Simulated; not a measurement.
Reactions of C₇H₉N, SMILES `Cc1cncc(C)c1`.

Calculated with an electronic-structure code (gas phase, PBE0-D4/def2-TZVP geometries, no zero-point term in ΔE). CCSD(T)/CBS adds triple-zeta CCSD(T) − MP2 to the extrapolated MP2 energy (def2 sets, frozen cores). DFT in def2-TZVPP. For Ge, Se outer-core shells are correlated without core-valence functions, which leaves a few kJ/mol of doubt a bond. Scalar relativity is left out up to krypton. Each species was taken in one conformer, which may not be the lowest.

```csv
reaction,PBE-D4 (kJ/mol),CCSD/CBS(def2) (kJ/mol),ωB97M-V (kJ/mol),CCSD(T)/CBS(def2) (kJ/mol)
`Cc1cncc(C)c1` + `O[SiH](F)O[SiH2]F` → `CO[SiH](F)O[SiH2]F` + `Cc1cccnc1`,66,65,64,67
`Cc1cncc(C)c1` + `[GeH3][SeH]` → `C[Se][GeH3]` + `Cc1cccnc1`,17,15,17,15
`Cc1cncc(C)c1` + `CCC(=O)O` → `CCCC(=O)O` + `Cc1cccnc1`,17,11,13,12
`Cc1cncc(C)c1` → `Cc1ccnc(C)c1`,-9,-11,-11,-10
`Cc1cncc(C)c1` + `OC(O)[SeH]` → `C[Se]C(O)O` + `Cc1cccnc1`,4,-4,-2,-3
```

Largest T1 diagnostic: 0.014, for `CCC(=O)O`.

Wall-clock times of runs on species here: PBE0-D4/def2-TZVP vibrational analysis (7 runs), 59 s to 2.9 min each. They ran on 2 to 4 threads of various AMD EPYC, Arm Neoverse and Intel Xeon processors (where recorded), plus one NVIDIA H100 GPU for one of the runs. Some shared hosts and GPUs; development build.
